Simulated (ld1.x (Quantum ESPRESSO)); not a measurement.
## Ho (Z = 67): ultrasoft pseudisation with PBE, scalar-relativistic reference atom.

Input for ld1.x (Quantum ESPRESSO) 7.5:

```
&input
   title='Ho', zed=67., rel=1, dft='PBE', iswitch=3,
   config='[Xe] 4f11 5d0 6s2 6p0',
   nld=4, rlderiv=3.40, eminld=-6.0, emaxld=5.0, deld=0.02
 /
 &inputp
   pseudotype=3, tm=.true., lloc=-1, rcloc=1.85,
   nlcc=.false.,
   file_pseudopw='Ho.UPF', file_wfcaegen='ae.wfc', file_wfcncgen='nc.wfc', file_beta='beta', file_chi='chi', file_wfcusgen='us.wfc'
 /
8
5S  1  0   2.00   0.00  1.90  2.45  0.0
6S  2  0   2.00   0.00  1.90  2.45  0.0
5P  2  1   6.00   0.00  2.00  2.35  0.0
6P  3  1   0.00   0.00  2.00  2.35  0.0
5D  3  2   0.00   0.00  2.40  3.15  0.0
5D  3  2   0.00   1.60  2.40  3.15  0.0
4F  4  3  11.00   0.00  0.45  0.60  0.0
4F  4  3   0.00   0.55  0.45  0.60  0.0
 &test
   configts(1)='4f11 5s2 5p6 5d0 6s2 6p0'
 /
```

Command:

```bash
ld1.x < Ho.in > Ho.out
```

Output (shortened: banner, matrices, multipoles, cross overlaps and the repeated all-electron block are left out):

```
Program LD1 v.7.5
     --------------------------- All-electron run ----------------------------

     Ho
     scalar relativistic calculation

     atomic number is 67.00
     dft =PBE   lsd =0 sic =0 latt =0  beta=0.20 tr2=1.0E-14
     Exchange-correlation= PBE
                           (   1   4   3   4   0   0   0)
     mesh =1265 r(mesh) =  99.01857 a.u. xmin = -7.00 dx = 0.01250
     1 Ry =  13.60569312 eV, c = 137.03599908

     n l     nl                  e(Ry)          e(Ha)          e(eV)
     1 0     1S 1( 2.00)     -4079.2450     -2039.6225    -55500.9551
     2 0     2S 1( 2.00)      -682.3114      -341.1557     -9283.3201
     2 1     2P 1( 6.00)      -604.4129      -302.2064     -8223.4560
     3 0     3S 1( 2.00)      -152.3901       -76.1951     -2073.3734
     3 1     3P 1( 6.00)      -128.5900       -64.2950     -1749.5567
     4 0     4S 1( 2.00)       -30.0998       -15.0499      -409.5280
     4 1     4P 1( 6.00)       -22.2694       -11.1347      -302.9907
     3 2     3D 1(10.00)       -98.4148       -49.2074     -1339.0017
     5 0     5S 1( 2.00)        -3.7025        -1.8513       -50.3753
     5 1     5P 1( 6.00)        -1.9011        -0.9505       -25.8656
     4 2     4D 1(10.00)       -11.6975        -5.8488      -159.1532
     4 3     4F 1(11.00)        -0.2309        -0.1155        -3.1421
     5 2     5D 1( 0.00)        -0.0766        -0.0383        -1.0416
     6 0     6S 1( 2.00)        -0.2784        -0.1392        -3.7880
     6 1     6P 1( 0.00)        -0.0843        -0.0421        -1.1463

     final scf error:  9.4E-15 reached in  24 iterations

     Etot =  -25232.704068 Ry,  -12616.352034 Ha, -343308.428208 eV

     Ekin =   27292.082600 Ry,   13646.041300 Ha,  371327.700541 eV
     Encl =  -61840.447780 Ry,  -30920.223890 Ha, -841382.155079 eV
     Eh   =    9856.161961 Ry,    4928.080980 Ha,  134099.915006 eV
     Exc  =    -540.500848 Ry,    -270.250424 Ha,   -7353.888677 eV

     normalization and overlap integrals

     s(1S/1S) =  1.000000  <r> =   0.0207  <r2> =    0.0006  r(max) =   0.0132
     s(2S/2S) =  1.000000  <r> =   0.0881  <r2> =    0.0092  r(max) =   0.0749
     s(2P/2P) =  1.000000  <r> =   0.0781  <r2> =    0.0074  r(max) =   0.0605
     s(3S/3S) =  1.000000  <r> =   0.2298  <r2> =    0.0604  r(max) =   0.2113
     s(3P/3P) =  1.000000  <r> =   0.2289  <r2> =    0.0607  r(max) =   0.2086
     s(4S/4S) =  1.000000  <r> =   0.5188  <r2> =    0.3038  r(max) =   0.4821
     s(4P/4P) =  1.000000  <r> =   0.5501  <r2> =    0.3443  r(max) =   0.5068
     s(3D/3D) =  1.000000  <r> =   0.2079  <r2> =    0.0507  r(max) =   0.1687
     s(5S/5S) =  1.000000  <r> =   1.2768  <r2> =    1.8375  r(max) =   1.1420
     s(5P/5P) =  1.000000  <r> =   1.5214  <r2> =    2.6430  r(max) =   1.2941
     s(4D/4D) =  1.000000  <r> =   0.5964  <r2> =    0.4131  r(max) =   0.5261
     s(4F/4F) =  1.000001  <r> =   0.8561  <r2> =    1.0316  r(max) =   0.5261
     s(5D/5D) =  1.000000  <r> =   3.5967  <r2> =   16.9538  r(max) =   2.1071
     s(6S/6S) =  1.000000  <r> =   4.0657  <r2> =   18.8738  r(max) =   3.4308
     s(6P/6P) =  1.000000  <r> =   5.9222  <r2> =   40.6555  r(max) =   4.7484

     ------------------------ End of All-electron run ------------------------

     --------------------- Generating US pseudopotential ---------------------

      Generating local potential from pseudized AE potential:
      Matching radius rcloc =   1.8500

      Local pseudo, rcloc= 1.859 Estimated cut-off energy=     7.26 Ry

      Wfc   5S  rcut= 1.907  Using Troullier-Martins method
      Wfc-us  5S rcutus= 2.448  Estimated cut-off energy=     9.58 Ry

      Wfc   6S  rcut= 1.907  Using Troullier-Martins method
      Wfc-us  6S rcutus= 2.448  Estimated cut-off energy=    19.53 Ry

      Wfc   5P  rcut= 2.004  Using Troullier-Martins method
      Wfc-us  5P rcutus= 2.329  Estimated cut-off energy=    15.60 Ry

      Wfc   6P  rcut= 2.004  Using Troullier-Martins method
      Wfc-us  6P rcutus= 2.329  Estimated cut-off energy=    28.47 Ry

      Wfc   5D  rcut= 2.388  Using Troullier-Martins method
      Wfc-us  5D rcutus= 3.143  Estimated cut-off energy=    11.43 Ry
     Message from routine find_coeff:
     giving up minimization, the error is still 0.2754E+03

      Wfc   5D  rcut= 2.388  Using Troullier-Martins method
      Wfc-us  5D rcutus= 3.143  Estimated cut-off energy=    22.08 Ry

      Wfc   4F  rcut= 0.447  Using Troullier-Martins method
      Wfc-us  4F rcutus= 0.604  Estimated cut-off energy=   420.95 Ry

      Wfc   4F  rcut= 0.447  Using Troullier-Martins method
      Wfc-us  4F rcutus= 0.604  Estimated cut-off energy=   422.98 Ry

     ------------------- End of pseudopotential generation -------------------

     Computing logarithmic derivative in   3.40954

       Warning: n=1, l=0 expected 0 nodes, found 1
       Setting wfc to zero for this iteration
       (This warning will only be printed once per wavefunction)

     Computing logarithmic derivative in   3.40954
     Computing the partial wave expansion
     R is outside the sphere for l=    0 j= 0.00
     R is outside the sphere for l=    0 j= 0.00
     R is outside the sphere for l=    1 j= 0.00
     R is outside the sphere for l=    1 j= 0.00
     R is outside the sphere for l=    2 j= 0.00
     R is outside the sphere for l=    2 j= 0.00
     R is outside the sphere for l=    3 j= 0.00
     R is outside the sphere for l=    3 j= 0.00

     ---------------------- Testing the pseudopotential ----------------------

     Ho
     scalar relativistic calculation

     atomic number is 67.00   valence charge is 21.00
     dft =PBE   lsd =0 sic =0 latt =0  beta=0.20 tr2=1.0E-14
     mesh =1265 r(mesh) =  99.01857 xmin = -7.00 dx = 0.01250

     n l     nl             e AE (Ry)        e PS (Ry)    De AE-PS (Ry)
     4 3     4F   1(11.00)       -0.23094       -0.35742        0.12648  !
     1 0     5S   1( 2.00)       -3.70252       -3.81402        0.11150  !
     2 1     5P   1( 6.00)       -1.90109       -2.00717        0.10608  !
     3 2     5D   1( 0.00)       -0.07655       -0.09952        0.02297  !
     2 0     6S   1( 2.00)       -0.27842       -0.25060       -0.02782  !
     3 1     6P   1( 0.00)       -0.08425       -0.10041        0.01616  !

     eps = 9.3E-15  iter = 34

     Etot =  -25232.704068 Ry,  -12616.352034 Ha, -343308.428208 eV
     Etotps =  -339.046833 Ry,    -169.523417 Ha,   -4612.967171 eV

     Ekin =     391.233961 Ry,     195.616980 Ha,    5323.009207 eV
     Encl =    -764.004532 Ry,    -382.002266 Ha,  -10394.811213 eV
     Ehrt =     325.036729 Ry,     162.518365 Ha,    4422.349993 eV
     Ecxc =     -33.076378 Ry,     -16.538189 Ha,    -450.027050 eV
     Epseu=    -258.236613 Ry,    -129.118306 Ha,   -3513.488109 eV

     ---------------------- End of pseudopotential test ----------------------
```

A Bessel basis up to 400 Ry misses an occupied level by 0.44 Ry, so cutoffs and ghosts were not judged. Its overlap operator is not positive definite in a basis up to 400 Ry (lowest eigenvalue s -0.04, d -2.68), so the file is unfit for use: the generalised eigenproblem breaks down once the basis is large enough, and its test numbers describe a broken file. The potential misses its own reference levels by up to 1.7 eV, so it is not fit for use.

Generation and configuration tests took about 6.1 s on one core of a shared server CPU.

Transferability test of the new file with ld1.x, input:

```
&input
   title='Ho', zed=67., rel=1, dft='PBE', iswitch=2,
   config='[Xe] 4f11 5d0 6s2 6p0'
 /
 &test
   file_pseudo='Ho.UPF', nconf=8,
   configts(1)='4f11 5s2 5p6 5d0 6s2 6p0',
   configts(2)='4f11 5s2 5p6 5d0 6s1 6p0',
   configts(3)='4f11 5s2 5p6 5d0 6s0 6p0',
   configts(4)='4f10 5s2 5p6 5d0 6s0 6p0',
   configts(5)='4f11 5s2 5p6 5d0 6s0 6p1',
   configts(6)='4f11 5s2 5p6 5d0 6s0 6p2',
   configts(7)='4f11 5s2 5p6 5d0 6s1 6p1',
   configts(8)='4f10 5s2 5p6 5d1 6s2 6p0'
 /
```

```bash
ld1.x < Ho.test.in > Ho.test.out
```

Pseudopotential blocks of its output, shortened (energy terms left out; the distinct warnings before each block abridged to one line each):

```
     Warning: n=1, l=0 expected 0 nodes, found 1
     ---------------------- Testing the pseudopotential ----------------------

     n l     nl             e AE (Ry)        e PS (Ry)    De AE-PS (Ry)
     4 3     4F   1(11.00)       -0.23094       -0.35742        0.12648  !
     1 0     5S   1( 2.00)       -3.70252       -3.81402        0.11150  !
     2 1     5P   1( 6.00)       -1.90109       -2.00717        0.10608  !
     3 2     5D   1( 0.00)       -0.07655       -0.09952        0.02297  !
     2 0     6S   1( 2.00)       -0.27842       -0.25060       -0.02782  !
     3 1     6P   1( 0.00)       -0.08425       -0.10041        0.01616  !

     eps = 4.0E-15  iter = 33

     Etot =  -25232.704068 Ry,  -12616.352034 Ha, -343308.428208 eV
     Etotps =  -339.046833 Ry,    -169.523417 Ha,   -4612.967171 eV

     ---------------------- End of pseudopotential test ----------------------

          ---------------------- Testing the pseudopotential ----------------------

     n l     nl             e AE (Ry)        e PS (Ry)    De AE-PS (Ry)
     4 3     4F   1(11.00)       -0.70925       -0.78526        0.07600  !
     1 0     5S   1( 2.00)       -4.18590       -4.24569        0.05979  !
     2 1     5P   1( 6.00)       -2.38334       -2.43902        0.05568  !
     3 2     5D   1( 0.00)       -0.49731       -0.53740        0.04010  !
     2 0     6S   1( 1.00)       -0.65789       -0.58252       -0.07537  !
     3 1     6P   1( 0.00)       -0.40079       -0.39026       -0.01053  !

     eps = 8.8E-15  iter = 29

     Etot =  -25232.240386 Ry,  -12616.120193 Ha, -343302.119494 eV
     Etotps =  -338.632965 Ry,    -169.316482 Ha,   -4607.336202 eV
     dEtot_ae =       0.463682 Ry
     dEtot_ps =       0.413869 Ry,   Delta E=       0.049813 Ry

     ---------------------- End of pseudopotential test ----------------------

          ---------------------- Testing the pseudopotential ----------------------

     n l     nl             e AE (Ry)        e PS (Ry)    De AE-PS (Ry)
     4 3     4F   1(11.00)       -1.26996       -1.27904        0.00908  !
     1 0     5S   1( 2.00)       -4.75287       -4.74657       -0.00630  !
     2 1     5P   1( 6.00)       -2.94598       -2.93883       -0.00714  !
     3 2     5D   1( 0.00)       -0.99377       -0.98487       -0.00890  !
     2 0     6S   1( 0.00)       -1.08035       -0.93002       -0.15033  !
     3 1     6P   1( 0.00)       -0.75086       -0.68217       -0.06869  !

     eps = 3.3E-15  iter = 32

     Etot =  -25231.372311 Ry,  -12615.686156 Ha, -343290.308738 eV
     Etotps =  -337.873178 Ry,    -168.936589 Ha,   -4596.998777 eV
     dEtot_ae =       1.331757 Ry
     dEtot_ps =       1.173655 Ry,   Delta E=       0.158101 Ry

     ---------------------- End of pseudopotential test ----------------------
```

The test run then stopped with an error in chargeps: “negative rho”.
